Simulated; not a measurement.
The numbers below are computed, except where a source is named.
Correlation energies from several functionals, in hartree. Species: Cn [Rn] 5f14 6d10 7s2; Li2+ 1s1; Cu [Ar] 3d10 4s1; Al3+ [Ne]. Code: a radial shooting solver on a logarithmic mesh with Libxc functionals. Model: non-relativistic Kohn-Sham, LDA (Slater exchange, Perdew-Wang correlation), spin-polarised, spherical densities, point nucleus. Every spin shell is full or empty, so the densities are truly spherical. Functionals are evaluated on that one density, not self-consistently.

| functional | Cn | Li2+ | Cu | Al3+ |
|---|---|---|---|---|
| PW92 | -12.205 | -0.034012 | -2.5436 | -0.84839 |
| PZ | -12.223 | -0.034136 | -2.5387 | -0.84552 |
| Chachiyo | -12.085 | -0.033672 | -2.5035 | -0.83330 |
| PBEsol | -8.2423 | -0.0085738 | -1.5387 | -0.45060 |
| LYP | -6.2583 | 0 | -1.3697 | -0.42105 |
| PW91 | -7.9240 | -0.0076928 | -1.4557 | -0.42311 |
| revTPSS | -7.4666 | 0 | -1.3660 | -0.39476 |
| SCAN | -7.4783 | 0 | -1.3652 | -0.37215 |
| r2SCAN | -7.4781 | 0 | -1.3727 | -0.37548 |
| B95 | -9.2866 | 0 | -1.5985 | -0.45280 |

Cost: 4 timed runs behind this took 0.05 to 0.33 s of wall time each, on one thread (processor not recorded).
